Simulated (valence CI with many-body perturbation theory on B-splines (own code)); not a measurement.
The numbers below are computed, except where a source is named.
Sensitivity of CI+MBPT for Md28+

Method: relativistic CI+MBPT: five valence electrons over a frozen Dirac-Fock core [Xe] 4f14, radial functions for each j: 6 s, 6 p, 5 d, 5 f, 1 g, with the one-electron correlation potential Σ1 (screened to all orders), the two-electron term Σ2, the three-electron term Σ3, Breit, model QED; selected single and double excitations, second order for the rest, scaled by the run's own slope (own B-spline code, finite nucleus).

The last digits are not significant, and no measured levels were compared; by estimate large intervals hold to a few tenths of a per cent, small ones and those within an open d or f shell to about a per cent. Only levels of the ground parity were solved; by the run's estimate the other parity begins above the list, which can be wrong where configurations are misplaced.

The reference run has the lowest level (5d3/2^4 5d5/2) J=5/2 and an ionisation energy of 829.254 eV. Its largest variational space holds 10000 state functions.

Levels are named by their leading jj configuration (3d3/2^4 stands for four electrons in 3d with j = 3/2), which in mixed levels can hold well under half, so a name can repeat and another be missing. Letters in brackets count levels of one name in rising energy.

Changed runs:
A. cutoff of virtual states (hartree) 20402 → 1800
B. scale of Σ1 1 → 0; scale of Σ2 1 → 0; three-electron term on → off
C. scale of Σ1 1 → 0.8; orbitals per symmetry with explicit Σ2 and valence Breit (the others get mean screening factors) 5 → 7
D. size limit of the variational space 10000 → 100; second order for the rest on → off (bad on purpose)

Excitation energies of the reference run in cm⁻¹, and shifts in cm⁻¹:

| Level | Reference | A | B | C | D |
| --- | --- | --- | --- | --- | --- |
| (5d3/2^3 5d5/2^2) J=5/2 [a] | 130430 | -27 | -3442 | -317 | +7775 |
| (5d3/2^3 5d5/2^2) J=7/2 [a] | 155680 | -26 | -1367 | -305 | +5955 |
| (5d3/2^3 5d5/2^2) J=3/2 [a] | 158771 | -27 | -2381 | -305 | +4980 |
| (5d3/2^3 5d5/2^2) J=11/2 | 161972 | -26 | -113 | -307 | +368 |
| (5d3/2^3 5d5/2^2) J=9/2 | 170759 | -27 | -140 | -312 | +6294 |
| (5d3/2^3 5d5/2^2) J=5/2 [b] | 177472 | -27 | -900 | -340 | +10497 |
| (5d3/2^3 5d5/2^2) J=1/2 | 184281 | -28 | -1488 | -323 | -1954 |
| (5d3/2^3 5d5/2^2) J=7/2 [b] | 186782 | -27 | +464 | -313 | +7023 |
| (5d3/2^3 5d5/2^2) J=3/2 [b] | 222156 | -28 | -1503 | -331 | +7787 |
| (5d3/2^2 5d5/2^3) J=5/2 [a] | 284502 | -53 | -6009 | -643 | +5483 |
| (5d3/2^2 5d5/2^3) J=7/2 [a] | 303037 | -53 | -4141 | -621 | +5845 |
| (5d3/2^2 5d5/2^3) J=11/2 | 307317 | -53 | -2896 | -622 | +4373 |
| Ionisation energy (eV) | 829.254 | -0.014 | -4.475 | -0.437 | -0.653 |

Timing: 5 timed runs behind this took 83 s to 2.6 min of wall time each (median 2.5 min), on one thread of Arm Neoverse N1. The hosts were shared with other jobs, which can slow a run.
